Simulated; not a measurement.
Gas-phase electronic energies from the program, PBE0-D4/def2-TZVP geometries. CBS: MP2 limit from def2 TZ/QZ plus the TZ coupled-cluster correction, frozen cores. This one scheme is used for every species. For Ge outer-core shells are correlated without core-valence functions, which leaves a few kJ/mol of doubt a bond. Scalar relativity is left out up to krypton. Each species was taken in one conformer, which may not be the lowest.

`N#[C][Ge]([C]#N)([C]#N)[C]#N` + `[SiH3]P` → `N#C[SiH2]P` + `N#[C][GeH]([C]#N)[C]#N`  (formal exchange of groups at a C–Ge bond)

```json
{"level": "MP2/def2-TZVPP", "ΔE (kcal/mol)": "-12.0"}
{"level": "HF/CBS(def2)", "ΔE (kcal/mol)": "-14.9"}
```

What does CCSD(T)/CBS give? (An estimate is asked.)

The program gave: -13.8 kcal/mol. The listed levels differ from it by 1.8, -1.1 kcal/mol.

Largest T1 diagnostic among the species: 0.014.

Leaving LDA and LC-ωPBE aside and taking each functional with its dispersion term where it has one, the values, not all of them listed here, spread over 1.5 kcal/mol, from r2SCAN0-D4 to revPBE-D4. LDA lies −1.0 kcal/mol from PBE without D4. From BLYP to BHLYP (50 % exact exchange), in def2-TZVPP and without D4, ΔE moves by −0.8 kcal/mol.

CCSD(T)/CBS has its own doubt, a few kJ/mol and more with outer-core shells, so smaller differences from it don't rank the levels.

Wall-clock times of runs on species here: PBE0-D4/def2-TZVP vibrational analysis (4 runs), 87 s to 2.7 min each. They ran on 2 to 4 threads of various AMD EPYC and Arm Neoverse processors (where recorded), plus one NVIDIA H100 GPU for one of the runs. Some shared hosts and GPUs; development build.
